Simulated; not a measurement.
Reactions of `[CH3][In]([NH2])[O][SiH3]`.

Gas-phase electronic energies from the program, PBE0-D4/def2-TZVP geometries. CCSD(T)/CBS adds triple-zeta CCSD(T) − MP2 to the extrapolated MP2 energy (def2 sets, frozen cores). This one scheme is used for every species. Functionals use def2-TZVPP. def2 core potentials past Kr. For Ge, In, Mg outer-core shells are correlated without core-valence functions, which leaves a few kJ/mol of doubt a bond. Scalar relativity is left out up to krypton. Each species was taken in one conformer, which may not be the lowest.

```json
{"reaction": "`[CH3][In]([NH2])[O][SiH3]` + `CB(Cl)CN` → `[NH2][In]([Cl])[O][SiH3]` + `CB(C)CN`", "CCSD(T)/CBS(def2) (eV)": "-0.22"}
{"reaction": "`[CH3][In]([NH2])[O][SiH3]` + `CO[SiH](F)[SiH3]` → `F[SiH]([SiH3])O[SiH3]` + `C[O][In]([CH3])[NH2]`", "CCSD(T)/CBS(def2) (eV)": "0.17"}
{"reaction": "`[CH3][In]([NH2])[O][SiH3]` + HCl → `[CH3][In]([NH2])[Cl]` + `O[SiH3]`", "CCSD(T)/CBS(def2) (eV)": "-0.69"}
{"reaction": "`[CH3][In]([NH2])[O][SiH3]` + `F[SiH](F)S` → `[CH3][In]([F])[O][SiH3]` + `N[SiH](F)S`", "CCSD(T)/CBS(def2) (eV)": "0.28"}
{"reaction": "`[CH3][In]([NH2])[O][SiH3]` + `CC(O)CF` → `[CH3][In]([NH2])[CH2]F` + `CC(O)O[SiH3]`", "CCSD(T)/CBS(def2) (eV)": "1.44"}
{"reaction": "`[CH3][In]([NH2])[O][SiH3]` + `CC[BH][GeH3]` → `[CH3][In]([NH2])[GeH3]` + `CCBO[SiH3]`", "CCSD(T)/CBS(def2) (eV)": "-1.44"}
{"reaction": "`[CH3][In]([NH2])[O][SiH3]` + `[SiH3]C1=CN1` → `[SiH3]C1=CN1[SiH3]` + `[CH3][In]([NH2])[OH]`", "CCSD(T)/CBS(def2) (eV)": "?"}
{"reaction": "`[CH3][In]([NH2])[O][SiH3]` + `CC(=O)C(F)F` → `O=C([SiH3])C(F)F` + `C[O][In]([CH3])[NH2]`", "CCSD(T)/CBS(def2) (eV)": "?"}
{"reaction": "`[CH3][In]([NH2])[O][SiH3]` + `[SiH3]C(Cl)Cl` → `[CH3][InH][O][SiH3]` + `N[SiH2]C(Cl)Cl`", "CCSD(T)/CBS(def2) (eV)": "-0.40"}
{"reaction": "`[CH3][In]([NH2])[O][SiH3]` + `[CH3][Mg][OH]` → `[CH3][Mg][O][SiH3]` + `[CH3][In]([NH2])[OH]`", "CCSD(T)/CBS(def2) (eV)": "?"}
```

Task: Fill in the missing values. (Estimate.)

Result: The calculation gave: `[CH3][In]([NH2])[O][SiH3]` + `[SiH3]C1=CN1` → `[SiH3]C1=CN1[SiH3]` + `[CH3][In]([NH2])[OH]`: +0.90 eV; `[CH3][In]([NH2])[O][SiH3]` + `CC(=O)C(F)F` → `O=C([SiH3])C(F)F` + `C[O][In]([CH3])[NH2]`: +2.33 eV; `[CH3][In]([NH2])[O][SiH3]` + `[CH3][Mg][OH]` → `[CH3][Mg][O][SiH3]` + `[CH3][In]([NH2])[OH]`: -0.13 eV.

Largest T1 diagnostic: 0.015, for `[CH3][In]([F])[O][SiH3]`.

Wall times of runs on species here (2 to 15 atoms): PBE0-D4/def2-TZVPP single point (29 runs), 0.2 to 12 s each on 2 to 4 threads, plus one NVIDIA H100 GPU for 3 of the runs; PBE0-D4/def2-TZVP relaxation (29 runs), 0.65 s to 3.4 min each on 2 to 4 threads, plus one NVIDIA H100 GPU for 5 of the runs; PBE0-D4/def2-TZVP vibrational analysis (22 runs), 1.5 s to 4 min each on 2 to 4 threads, plus one NVIDIA H100 GPU for 5 of the runs; CCSD(T)/def2-TZVPP single point (29 runs), 0.25 s to 14 min each on 2 to 4 threads, plus one NVIDIA H100 GPU for 5 of the runs. They ran on various AMD EPYC, Arm Neoverse and Intel Xeon processors (where recorded). Some hosts and some GPUs were shared, and the program was a development build.
